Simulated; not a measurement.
Species: Ac84+. Configuration: [He] 2s2 2p1.

All-electron calculation, scalar-relativistic Kohn-Sham, BLYP, spin-polarised, spherical densities, finite nucleus; open shells are filled with parallel spins first (spin-orbit coupling, left out, can overturn this in heavy ions); Fermi nuclear charge, rms radius 5.6697 fm. Program: a radial shooting solver on a logarithmic mesh with Libxc functionals.

Energy parts (hartree):
part                       energy
total                 -12116.5020
kinetic                15443.6230
electron-nucleus      -27798.9943
Hartree                  341.5528
exchange-correlation    -102.6835

Orbitals (lengths in bohr, moments of r in powers of bohr; <r^-3> diverges for s and p1/2; r(max) is where P^2 peaks; r(90%) holds 90 % of the orbital's charge):
| orbital | occ. | eigenvalue (hartree) | r(90%) | r(max) | <r^-3> | <r^4> |
|---|---|---|---|---|---|---|
| 1s up | 1 | -4337.571 | 0.0264 | 0.008607 | - | 2.296e-07 |
| 1s down | 1 | -4336.589 | 0.0264 | 0.008605 | - | 2.294e-07 |
| 2s up | 1 | -1080.383 | 0.0905 | 0.04976 | - | 0.00002783 |
| 2s down | 1 | -1078.457 | 0.0906 | 0.04978 | - | 0.00002791 |
| 2p up | 1 | -969.8814 | 0.0864 | 0.04171 | 45280 | 0.00002311 |
| 2p down | 0 | -967.7172 | 0.0865 | 0.04174 | 45230 | 0.00002321 |
| 3s up | 0 | -458.2454 | 0.203 | 0.1321 | - | 0.0007183 |
| 3s down | 0 | -457.7292 | 0.204 | 0.1322 | - | 0.0007259 |
| 3p up | 0 | -425.8207 | 0.205 | 0.1307 | 13740 | 0.0007397 |
| 3p down | 0 | -425.2943 | 0.206 | 0.1309 | 13670 | 0.0007490 |

The highest occupied level is 2p up at -26392 eV. The spin density at the nucleus is -366 e/bohr^3 (1s -1010, 2s 644). The density falls to 0.001 e/bohr^3 at r = 0.24 bohr. Spin moment in Bohr magnetons: 1.

Cost: the calculation behind this took 0.07 s on one thread (processor not recorded).
